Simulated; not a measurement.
One composition, many first guesses: C2H6OSi2, drawn as C1=C[SiH2][SiH2]O1. Multiplicity 1 throughout.

Start A:

```xyz
11

C     -0.0232     1.5653    -0.3325
C     -1.0916     0.7866    -0.1314
Si    -0.7811    -0.9868     0.2360
Si     1.3770    -0.6769     0.0986
O      1.2628     1.0169    -0.2583
H     -0.1485     2.6171    -0.5524
H     -2.0962     1.1847    -0.1829
H     -1.2126    -1.3398     1.5963
H     -1.2930    -1.8570    -0.8327
H      2.0432    -0.8972     1.3905
H      1.9631    -1.4129    -1.0311
```
Charge 0, spin multiplicity 1.

The numbers are results of PBE0/def2-TZVP, restricted, not measurements.

```csv
,start,first stationary point,final structure,point group,ΔE (kcal/mol)
A,force-field geometry of the drawing,minimum,same bonds,Cs,0.0
B,unrefined distance-geometry conformer 3,minimum,same bonds,Cs,0.0
C,unrefined distance-geometry conformer 4,minimum,same bonds,Cs,0.0
D,flat 2D drawing taken as the geometry,minimum of the loosely bound pieces,"complex of C2H4OSi2 + H2 (closest contact H···H 3.0 Å), [H][H].c1c[siH][siH]o1",C1,51.4
E,unrefined distance-geometry conformer 1,minimum,same bonds,Cs,0.0
F,flat 2D drawing with 0.05 A of noise,minimum of the loosely bound pieces,"complex of C2H4OSi2 + H2 (closest contact H···H 3.0 Å), [H][H].c1c[siH][siH]o1",C1,51.4
G,unrefined distance-geometry conformer 2,minimum,same bonds,Cs,0.0
```

ΔE is the electronic energy of the final structure above the lowest one found. Bonds are judged by distance (1.2 times the sum of covalent radii, 1.32 for bridging hydrogen, 1.5 where pieces are held stiffly; atoms across a flat four-ring of two O, N, S or halogen bridges, and doubly bridged s-block atoms, are not joined). An optimiser finds the nearest stationary point, so a lower structure may exist. Ring puckers were sampled by these starts alone.
D: The run left the plane of its flat start without a push: numerical noise or an electronic solution of lower symmetry broke it.
D, F: Distances between the pieces and their soft modes are only loosely converged.
